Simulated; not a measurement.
Species: Pa+. Configuration: [Rn] 5f3 7p1 (not the ground configuration).

Method: Dirac Kohn-Sham, PBEsol, spin-unpolarised, spherical densities, finite nucleus; open shells fill j = l - 1/2 first; Fermi nuclear charge, rms radius 5.6995 fm; computed with a radial shooting solver on a logarithmic mesh with Libxc functionals.

Energy parts (eV):
part                       energy
total                  -742308.06
kinetic                 902527.28
electron-nucleus      -1909639.20
Hartree                 277378.63
exchange-correlation    -12574.77

Orbitals (lengths in bohr, moments of r in powers of bohr; <r^-3> diverges for s and p1/2):
orbital  occ.  eigenvalue (eV)  <r^-3>      <r>       <r^4>  small-component weight
1s1/2       2        -112595.7       -  0.01389   2.082e-07                1.24e-01
2s1/2       2        -20945.44       -  0.05752  0.00002840                2.92e-02
2p1/2       2        -20211.27       -  0.04661  0.00001626                2.93e-02
2p3/2       4        -16588.13   33940  0.05670  0.00003018                2.49e-02
3s1/2       2        -5268.252       -   0.1497    0.001011                1.00e-02
3p1/2       2        -4929.872       -   0.1406   0.0008578                9.96e-03
3p3/2       4        -4097.652    8377   0.1588    0.001346                8.66e-03
3d3/2       4        -3551.564    1489   0.1370   0.0008549                8.55e-03
3d5/2       6        -3381.619    1153   0.1424   0.0009733                8.23e-03
4s1/2       2        -1333.274       -   0.3259     0.02068                3.61e-03
4p1/2       2        -1180.512       -   0.3243     0.02110                3.51e-03
4p3/2       4        -964.7097    2194   0.3606     0.03187                3.01e-03
4d3/2       4        -718.5746   364.9   0.3579     0.03374                2.80e-03
4d5/2       6        -678.7472   275.1   0.3689     0.03786                2.68e-03
4f5/2       6        -355.4538   67.24   0.3597     0.04152                2.34e-03
4f7/2       8        -345.1881   63.02   0.3652     0.04393                2.29e-03
5s1/2       2        -295.3219       -   0.6832      0.3831                1.14e-03
5p1/2       2        -236.4559       -   0.7120      0.4644                1.05e-03
5p3/2       4        -186.2179   508.4   0.7919      0.7113                8.80e-04
5d3/2       4         -99.8559   68.77   0.8943       1.261                6.88e-04
5d5/2       6         -92.4867   51.07   0.9234       1.437                6.50e-04
5f5/2       3          -6.7474   4.425    1.686       37.08                2.38e-04
5f7/2       0          -6.1207   3.948    1.763       47.03                2.23e-04
6s1/2       2         -49.5993       -    1.528       9.821                2.68e-04
6p1/2       2         -33.0825       -    1.719       16.46                2.10e-04
6p3/2       4         -25.2478   75.96    1.961       28.24                1.62e-04
7p1/2       1          -6.1202       -    4.828       998.7                2.59e-05
7p3/2       0          -5.3030   8.275    5.377        1504                2.13e-05

The highest occupied level is 7p1/2 at -6.120 eV. The configuration is held as typed, so some empty levels lie below it. The electron density at the nucleus is 5.715e+06 e/bohr^3. The density falls to 0.001 e/bohr^3 at r = 4.90 bohr. Summed over all electrons, <r^2> = 86.02 bohr^2, which gives a Langevin (diamagnetic) susceptibility term of -68.1 x 10^-6 cm^3/mol.

The calculation behind this needed 0.28 s (wall time) on one thread (processor not recorded).
